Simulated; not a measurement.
Calculation: PBE-D3(BJ)/def2-SVP. No frequencies were computed at this level.

Input:
```yaml
crystal:
  periodic: [false, false, false]
  atoms:
    - { symbol: B, position_ang: [1.679103, -0.600773, -0.600771] }
    - { symbol: P, position_ang: [0.49299, -1.696819, 0.493017] }
    - { symbol: P, position_ang: [0.492988, 0.492986, -1.696852] }
    - { symbol: P, position_ang: [2.709782, 0.542561, 0.542582] }
    - { symbol: B, position_ang: [-0.580625, -2.88384, -0.580611] }
    - { symbol: B, position_ang: [-0.580655, -0.580644, -2.883833] }
    - { symbol: B, position_ang: [-0.600835, -0.600832, 1.679151] }
    - { symbol: B, position_ang: [-0.600757, 1.67911, -0.600767] }
    - { symbol: B, position_ang: [1.716048, 1.716027, 1.716084] }
    - { symbol: P, position_ang: [-1.64701, -1.646989, -1.646962] }
    - { symbol: P, position_ang: [-1.696813, 0.493007, 0.49302] }
    - { symbol: P, position_ang: [0.542544, 0.542534, 2.70977] }
    - { symbol: P, position_ang: [0.54259, 2.709776, 0.542586] }
    - { symbol: B, position_ang: [-2.883847, -0.580594, -0.580607] }
    - { symbol: H, position_ang: [2.397956, -1.270407, -1.270412] }
    - { symbol: H, position_ang: [1.363833, -2.40105, 1.363882] }
    - { symbol: H, position_ang: [1.363865, 1.363855, -2.401054] }
    - { symbol: H, position_ang: [3.641799, -0.152087, 1.31452] }
    - { symbol: H, position_ang: [3.641421, 1.314776, -0.152275] }
    - { symbol: H, position_ang: [0.142678, -3.531644, -1.272861] }
    - { symbol: H, position_ang: [-1.272824, -3.531702, 0.142688] }
    - { symbol: H, position_ang: [0.142667, -1.272861, -3.531654] }
    - { symbol: H, position_ang: [-1.272866, 0.142686, -3.531652] }
    - { symbol: H, position_ang: [-1.270492, -1.270483, 2.397977] }
    - { symbol: H, position_ang: [-1.270384, 2.397971, -1.270406] }
    - { symbol: H, position_ang: [2.399912, 2.399883, 2.399963] }
    - { symbol: H, position_ang: [-2.454024, -2.453994, -2.453942] }
    - { symbol: H, position_ang: [-2.401034, 1.363855, 1.363889] }
    - { symbol: H, position_ang: [-0.15221, 1.314588, 3.64162] }
    - { symbol: H, position_ang: [1.314593, -0.15223, 3.641617] }
    - { symbol: H, position_ang: [-0.152047, 3.641798, 1.314526] }
    - { symbol: H, position_ang: [1.314814, 3.641408, -0.152271] }
    - { symbol: H, position_ang: [-3.531645, 0.142717, -1.272854] }
    - { symbol: H, position_ang: [-3.531716, -1.272788, 0.142692] }
basis:
  gaussian: { orbitals: def2-svp }
hamiltonian:
  xc: pbe
  dispersion: d3bj
relax:
  max_steps: 150
  f_tol: 0.02
scf:
  lower_state_search: "off"
```

Output:

```
Functional definition: PBE
these checks for a lower state are left out or cut short: stability, starts, cluster_reference, orbital_swaps, neighbouring_geometries, increment
3687 factors; their error is unknown
mean field evaluation 1: about -70005.5165 eV, gradient 7.2e1 eV
mean field evaluation 2: about -69886.9780 eV, gradient 1.7e2 eV
mean field evaluation 4: about -70023.5412 eV, gradient 9.6e0 eV
mean field evaluation 8: about -70023.9296 eV, gradient 2.2e-1 eV
mean field evaluation 16: about -70023.8532 eV, gradient 4.1e-4 eV
mean field -70023.85323810 eV, -2573.3291426278 hartree, gradient 3.2e-6 eV, S^2 0.000000; 0 other end points of the search recorded, 0 dependent functions left out
reference -70023.85329888 eV, -2573.3291448614 hartree; 80, 80 occupied and 244, 244 virtual orbitals, 3687 factors
relax step   1: F+E_penalty+E_count = -70025.90540247 eV  Δ(F+E_penalty+E_count) = +0.000e0 eV  max|allowed force component| = 5.445e-1 eV/Å  Δτ_max = 0.0000 Å  (21 SCF iters, accepted)
these checks for a lower state are left out or cut short: stability, starts, cluster_reference, orbital_swaps, neighbouring_geometries, increment
3687 factors; their error is unknown
mean field -70024.18753662 eV, -2573.3414278717 hartree, gradient 2.2e-6 eV, S^2 0.000000; 0 other end points of the search recorded, 0 dependent functions left out
reference -70024.18759758 eV, -2573.3414301119 hartree; 80, 80 occupied and 244, 244 virtual orbitals, 3687 factors
relax step   2: F+E_penalty+E_count = -70026.21140916 eV  Δ(F+E_penalty+E_count) = -3.060e-1 eV  max|allowed force component| = 2.773e-1 eV/Å  Δτ_max = 0.0712 Å  (18 SCF iters, accepted)
these checks for a lower state are left out or cut short: stability, starts, cluster_reference, orbital_swaps, neighbouring_geometries, increment
3687 factors; their error is unknown
mean field evaluation 32: about -70024.3097 eV, gradient 4.3e0 eV
mean field -70024.25326375 eV, -2573.3438432992 hartree, gradient 2.3e-6 eV, S^2 0.000000; 0 other end points of the search recorded, 0 dependent functions left out
reference -70024.25332484 eV, -2573.3438455441 hartree; 80, 80 occupied and 244, 244 virtual orbitals, 3687 factors
relax step   3: F+E_penalty+E_count = -70026.26421973 eV  Δ(F+E_penalty+E_count) = -5.281e-2 eV  max|allowed force component| = 9.486e-2 eV/Å  Δτ_max = 0.0334 Å  (20 SCF iters, accepted)
these checks for a lower state are left out or cut short: stability, starts, cluster_reference, orbital_swaps, neighbouring_geometries, increment
3687 factors; their error is unknown
mean field -70024.25882372 eV, -2573.3440476242 hartree, gradient 2.3e-6 eV, S^2 0.000000; 0 other end points of the search recorded, 0 dependent functions left out
reference -70024.25888484 eV, -2573.3440498706 hartree; 80, 80 occupied and 244, 244 virtual orbitals, 3687 factors
relax step   4: F+E_penalty+E_count = -70026.26708022 eV  Δ(F+E_penalty+E_count) = -2.860e-3 eV  max|allowed force component| = 2.666e-2 eV/Å  Δτ_max = 0.0091 Å  (21 SCF iters, accepted)
these checks for a lower state are left out or cut short: stability, starts, cluster_reference, orbital_swaps, neighbouring_geometries, increment
3687 factors; their error is unknown
mean field -70024.25952319 eV, -2573.3440733295 hartree, gradient 2.9e-6 eV, S^2 0.000000; 0 other end points of the search recorded, 0 dependent functions left out
reference -70024.25958433 eV, -2573.3440755761 hartree; 80, 80 occupied and 244, 244 virtual orbitals, 3687 factors
relax step   5: F+E_penalty+E_count = -70026.26726996 eV  Δ(F+E_penalty+E_count) = -1.897e-4 eV  max|allowed force component| = 8.023e-3 eV/Å  Δτ_max = 0.0040 Å  (13 SCF iters, accepted)
Total energy: -70026.26733109 eV, -2573.4178589087 hartree
Atom 0 at     1.697209    -0.602071    -0.601965 Å, force     0.007620     0.004478     0.004491 eV/Å
Atom 1 at     0.508054    -1.717515     0.507863 Å, force    -0.003571    -0.001124    -0.003493 eV/Å
Atom 2 at     0.508100     0.508071    -1.717178 Å, force    -0.003553    -0.003570    -0.001021 eV/Å
Atom 3 at     2.756905     0.546547     0.546629 Å, force    -0.002473     0.003519     0.003514 eV/Å
Atom 4 at    -0.595497    -2.905093    -0.595202 Å, force     0.004021     0.002957     0.004063 eV/Å
Atom 5 at    -0.595080    -0.595089    -2.904931 Å, force     0.004077     0.004066     0.002856 eV/Å
Atom 6 at    -0.601988    -0.602031     1.696966 Å, force     0.004535     0.004521     0.007444 eV/Å
Atom 7 at    -0.602038     1.697188    -0.601967 Å, force     0.004475     0.007615     0.004503 eV/Å
Atom 8 at     1.725889     1.725873     1.725678 Å, force     0.001279     0.001301     0.001370 eV/Å
Atom 9 at    -1.682093    -1.682076    -1.682255 Å, force    -0.008023    -0.008002    -0.007736 eV/Å
Atom 10 at    -1.717476     0.508027     0.507877 Å, force    -0.001123    -0.003548    -0.003510 eV/Å
Atom 11 at     0.546672     0.546637     2.756561 Å, force     0.003599     0.003598    -0.002502 eV/Å
Atom 12 at     0.546534     2.756891     0.546659 Å, force     0.003549    -0.002472     0.003516 eV/Å
Atom 13 at    -2.905097    -0.595414    -0.595252 Å, force     0.002959     0.004036     0.004046 eV/Å
Atom 14 at     2.430265    -1.291865    -1.292103 Å, force    -0.003998    -0.002388    -0.002418 eV/Å
Atom 15 at     1.367066    -2.479783     1.366994 Å, force     0.000861     0.001545     0.000827 eV/Å
Atom 16 at     1.367177     1.367149    -2.479433 Å, force     0.000835     0.000834     0.001586 eV/Å
Atom 17 at     3.677804    -0.179694     1.366543 Å, force     0.000626    -0.000807    -0.000434 eV/Å
Atom 18 at     3.677745     1.366229    -0.179935 Å, force     0.000672    -0.000430    -0.000769 eV/Å
Atom 19 at     0.174888    -3.553691    -1.293255 Å, force    -0.002057    -0.000382    -0.002357 eV/Å
Atom 20 at    -1.293931    -3.552396     0.175941 Å, force    -0.002498    -0.000282    -0.002032 eV/Å
Atom 21 at     0.175788    -1.293245    -3.552846 Å, force    -0.001999    -0.002344    -0.000396 eV/Å
Atom 22 at    -1.293221     0.175821    -3.552813 Å, force    -0.002363    -0.002001    -0.000393 eV/Å
Atom 23 at    -1.291895    -1.291931     2.430141 Å, force    -0.002476    -0.002496    -0.004119 eV/Å
Atom 24 at    -1.291841     2.430233    -1.292107 Å, force    -0.002408    -0.004014    -0.002418 eV/Å
Atom 25 at     2.429470     2.429454     2.429377 Å, force     0.000074     0.000077     0.000018 eV/Å
Atom 26 at    -2.506909    -2.506891    -2.507275 Å, force    -0.001104    -0.001100    -0.001102 eV/Å
Atom 27 at    -2.479729     1.367030     1.367032 Å, force     0.001550     0.000860     0.000824 eV/Å
Atom 28 at    -0.179751     1.366423     3.677422 Å, force    -0.000763    -0.000422     0.000631 eV/Å
Atom 29 at     1.366470    -0.179779     3.677417 Å, force    -0.000426    -0.000769     0.000629 eV/Å
Atom 30 at    -0.179763     3.677717     1.366605 Å, force    -0.000813     0.000605    -0.000433 eV/Å
Atom 31 at     1.366179     3.677797    -0.179863 Å, force    -0.000436     0.000692    -0.000765 eV/Å
Atom 32 at    -3.553549     0.175062    -1.293340 Å, force    -0.000362    -0.002051    -0.002366 eV/Å
Atom 33 at    -3.552559    -1.293783     0.175816 Å, force    -0.000286    -0.002504    -0.002052 eV/Å
Dipole moment:     1.385566     1.385534     1.385325 e Å
Checks for a lower state left out: stability, starts, cluster_reference, orbital_swaps, neighbouring_geometries, increment
```

Cost: around 2.8 core-minutes (rough).
